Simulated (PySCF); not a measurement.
Calculation: B3LYP-D3(BJ)/def2-TZVP // B3LYP-D3(BJ)/def2-SVP run with PySCF. Isolated molecules, 0 K electronic values unless said otherwise. One relaxed conformer stands for a flexible species; it need not be the lowest. B3LYP has the VWN-RPA correlation part, as in Gaussian. Excitations are Tamm–Dancoff values on a coarser integration grid. The basis has no diffuse functions, so Rydberg states are missing or too high.

Reference species: [B(Cl)3(NH3)] (neutral, multiplicity 1).

```yaml
HOMO: -7.77 eV
S1 oscillator strength: 0.000
S1–T1 gap (TDA): 0.03 eV
```

Changed species: [B(Cl)3(CH3OH)] (adduct with CH3OH; the reference has adduct with NH3).

Question: What does the change do to the HOMO, S1 oscillator strength and S1–T1 gap (TDA)?

Answer: the HOMO falls by 0.09 eV, to -7.86 eV; the S1 oscillator strength hardly moves; the S1–T1 gap (TDA) is nearly the same.
